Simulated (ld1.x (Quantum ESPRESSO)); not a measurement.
## I: PAW pseudisation with LDA (PZ), fully relativistic reference atom.

- Element: iodine
- Generator: ld1.x (Quantum ESPRESSO) 7.5
- Type: PAW
- Functional: LDA (PZ)
- Relativity: fully relativistic
- Frozen core: [Kr]
- Valence charge: 17
- Reference configuration: 4d10 5s2 5p5
- Partial waves: 5s (bound): rcut 1.35, rcutus 1.75 bohr; 5s channel at -0.3 Ry: rcut 1.35, rcutus 1.75 bohr; 5p (bound): rcut 1.55, rcutus 1.90 bohr; 5p channel at 3.75 Ry: rcut 1.55, rcutus 1.90 bohr; 4d (bound): rcut 1.00, rcutus 1.15 bohr; 4d channel at -2.6 Ry: rcut 1.00, rcutus 1.15 bohr
- Local potential: all-electron potential smoothed inside 0.85 bohr (lloc = -2)
- Core correction: a·sin(br)/r model core, default radius (ld1.x builds one for every PAW set, though the input has nlcc=.false.)
- Augmentation charge: PSQ, radius 0.80 bohr

Open shells are filled in proportion to 2j + 1 (rel_dist='average').

(1) Does this generation succeed?

Answers

(1) No. ld1.x (Quantum ESPRESSO) 7.5 stopped with "new_paw_hamiltonian: negative rho": the spherical valence density built from the smooth waves and the augmentation charge turned negative at some radius.

The run behind this lasted 0.21 s of wall time on one thread (processor not recorded).
